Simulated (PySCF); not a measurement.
Conformers of CH5BFN (SMILES CNBF), B3LYP-D3(BJ)/def2-TZVP minima.

A (charge 0, multiplicity 1):
```xyz
9

C     -1.1202    -0.2590     0.1686
N      0.1504     0.4410     0.2289
B      1.3387     0.0395    -0.3688
F      2.4385     0.8007    -0.2203
H     -1.8948     0.3551    -0.2977
H     -1.0013    -1.1635    -0.4260
H     -1.4657    -0.5495     1.1640
H      0.1412     1.2983     0.7625
H      1.4133    -0.9625    -1.0112
```

B (charge 0, multiplicity 1):
```xyz
9

C     -1.1224    -0.0865     0.2285
N      0.2184     0.4746     0.1649
B      1.3478    -0.1263    -0.3796
F      1.2559    -1.3555    -0.9201
H     -1.1174    -1.0749    -0.2256
H     -1.4632    -0.1855     1.2620
H     -1.8397     0.5358    -0.3123
H      0.3151     1.3946     0.5628
H      2.4054     0.4237    -0.3805
```

Codes used: PySCF for STO-3G rows. 

Problem. Rank these by electronic energy (lowest first), as HF/STO-3G gives it.

Solution. B (0.0 meV), A (9.3 meV)
